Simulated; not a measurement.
## Molecular dynamics of F2H5HfNOSi

Input file:

```yaml
crystal:
  periodic: [false, false, false]
  atoms:
    - { symbol: Hf, position_ang: [-0.160356, -0.1295, -0.078825] }
    - { symbol: O, position_ang: [-0.851078, -0.303656, 1.727008] }
    - { symbol: Si, position_ang: [-1.40153, -0.35832, 3.297516] }
    - { symbol: H, position_ang: [-2.59614, -1.251378, 3.371103] }
    - { symbol: H, position_ang: [-0.331609, -0.894462, 4.189485] }
    - { symbol: H, position_ang: [-1.78243, 1.012841, 3.747744] }
    - { symbol: F, position_ang: [1.758977, -0.125126, -0.16302] }
    - { symbol: F, position_ang: [-0.76621, 1.490887, -0.916287] }
    - { symbol: "N", position_ang: [-0.84919, -1.717603, -1.128112] }
    - { symbol: H, position_ang: [-1.515594, -2.411874, -0.797449] }
    - { symbol: H, position_ang: [-0.595642, -1.95251, -2.085763] }
basis:
  gaussian: { orbitals: def2-SVP }
hamiltonian:
  xc: pbe0
md:
  timestep: 1.0
  n_steps: 300
  ensemble: nve
  temperature: 700.0
  initial_velocities: maxwell_boltzmann
  seed: 283960
  masses: [{ species: H, mass: 10.0 }]
```

Command:

```bash
$ dft run input.yaml --threads 4 --pin off --max-ram 5120MiB --backend cpu --events-out ev --progress --plain --runs-dir out
```

It starts from a relaxed structure.

Output, in part (step lines, the closing report, with atoms numbered from 0):

```
md step     0: t =     0.00 fs  T =   700.0 K  F+E_penalty+E_count = -18222.70170789 eV  E_kin = 0.814338 eV  conserved = -18221.88736990 eV  (29 SCF iters)
md step     1: t =     1.00 fs  T =   684.0 K  F+E_penalty+E_count = -18222.68282488 eV  E_kin = 0.795761 eV  conserved = -18221.88706370 eV  (32 SCF iters)
md step     2: t =     2.00 fs  T =   640.1 K  F+E_penalty+E_count = -18222.63087191 eV  E_kin = 0.744682 eV  conserved = -18221.88618982 eV  (32 SCF iters)
md step     3: t =     3.00 fs  T =   579.9 K  F+E_penalty+E_count = -18222.55955660 eV  E_kin = 0.674575 eV  conserved = -18221.88498118 eV  (32 SCF iters)
md step     4: t =     4.00 fs  T =   519.0 K  F+E_penalty+E_count = -18222.48760808 eV  E_kin = 0.603734 eV  conserved = -18221.88387454 eV  (32 SCF iters)
md step     5: t =     5.00 fs  T =   471.7 K  F+E_penalty+E_count = -18222.43203294 eV  E_kin = 0.548707 eV  conserved = -18221.88332602 eV  (32 SCF iters)
md step     6: t =     6.00 fs  T =   445.1 K  F+E_penalty+E_count = -18222.40127550 eV  E_kin = 0.517752 eV  conserved = -18221.88352322 eV  (32 SCF iters)
md step     7: t =     7.00 fs  T =   436.8 K  F+E_penalty+E_count = -18222.39240500 eV  E_kin = 0.508144 eV  conserved = -18221.88426068 eV  (32 SCF iters)
[... lines left out ...]
md step   297: t =   297.00 fs  T =   396.1 K  F+E_penalty+E_count = -18222.34610414 eV  E_kin = 0.460759 eV  conserved = -18221.88534553 eV  (33 SCF iters)
md step   298: t =   298.00 fs  T =   357.7 K  F+E_penalty+E_count = -18222.30060747 eV  E_kin = 0.416082 eV  conserved = -18221.88452527 eV  (33 SCF iters)
md step   299: t =   299.00 fs  T =   323.7 K  F+E_penalty+E_count = -18222.26052905 eV  E_kin = 0.376527 eV  conserved = -18221.88400211 eV  (33 SCF iters)
md step   300: t =   300.00 fs  T =   300.9 K  F+E_penalty+E_count = -18222.23396131 eV  E_kin = 0.350073 eV  conserved = -18221.88388846 eV  (28 SCF iters)
Total energy: -18222.23402022 eV, -669.6547487693 hartree
Atom 0 at    -0.222848    -0.085347    -0.110493 Å, force     0.309125    -1.165869     1.789251 eV/Å
Atom 1 at    -0.832015    -0.356615     1.788990 Å, force     0.624794     0.728743    -1.667185 eV/Å
Atom 2 at    -1.262697    -0.434398     3.391212 Å, force    -0.116534    -0.210248    -1.372196 eV/Å
Atom 3 at    -2.689513    -0.792062     3.308288 Å, force    -0.335317    -0.638541     0.485275 eV/Å
Atom 4 at    -0.253693    -1.304198     4.013974 Å, force    -0.085012    -0.405284     0.495575 eV/Å
Atom 5 at    -1.298483     0.855223     4.037484 Å, force     0.277085     0.987264     0.505892 eV/Å
Atom 6 at     1.699990    -0.058863     0.063018 Å, force    -0.436573     0.210095    -0.113232 eV/Å
Atom 7 at    -0.983306     1.363463    -1.126752 Å, force    -0.028305    -0.064985     0.029320 eV/Å
Atom 8 at    -0.598431    -1.836522    -1.062062 Å, force    -1.867392     2.995168    -2.007280 eV/Å
Atom 9 at    -1.255644    -1.664404    -1.906239 Å, force     1.361060    -0.672987     1.624842 eV/Å
Atom 10 at    -0.455823    -2.798843    -0.947579 Å, force     0.297068    -1.763356     0.229740 eV/Å
Dipole moment:    -0.315568    -0.328334    -0.065887 e Å
```

The steps, from the saved trajectory:

```tsv
time (fs)	T (K)	potential energy less start (eV)	conserved less start (meV/atom)
0	700	0.000	0.00
10	424	0.323	0.13
20	340	0.420	0.18
30	282	0.488	0.20
40	346	0.415	0.25
50	339	0.424	0.34
60	292	0.478	0.36
70	360	0.398	0.27
80	341	0.421	0.29
90	329	0.435	0.25
100	435	0.310	0.10
110	412	0.336	0.17
120	492	0.242	0.10
130	426	0.320	0.09
140	312	0.454	0.24
150	271	0.502	0.29
160	325	0.440	0.27
170	327	0.437	0.35
180	358	0.401	0.33
190	194	0.593	0.34
200	385	0.369	0.22
210	409	0.341	0.24
220	577	0.144	0.06
230	412	0.336	0.12
240	333	0.428	0.12
250	333	0.428	0.10
260	309	0.457	0.21
270	316	0.450	0.27
280	379	0.377	0.27
290	336	0.427	0.37
300	301	0.468	0.32
```

The run went to its last step. The conserved energy stayed within 0.41 meV per atom of its start (net change 0.32 meV per atom), so the integration is sound. Over the second half the temperature averaged 0.51 of the 700 K drawn at the start: a run that starts near a minimum puts about half its kinetic energy into the potential. A run of 0.3 ps of so small a system gives no equilibrium averages.

The same pairs are bonded in the first frame and the last. Pairs count as bonded within 1.25 times the sum of covalent radii (0.12 Å more for H–H).

Last frame:

```xyz
11
Properties=species:S:1:pos:R:3
Hf -0.223 -0.085 -0.111
O -0.832 -0.357 1.789
Si -1.263 -0.434 3.391
H -2.689 -0.792 3.308
H -0.254 -1.304 4.014
H -1.298 0.855 4.037
F 1.700 -0.059 0.063
F -0.983 1.363 -1.127
N -0.598 -1.837 -1.062
H -1.256 -1.664 -1.906
H -0.456 -2.799 -0.948
```

Run time: 13 min on 4 threads of Arm Neoverse V2 (shared host), peak memory 0.34 GiB.
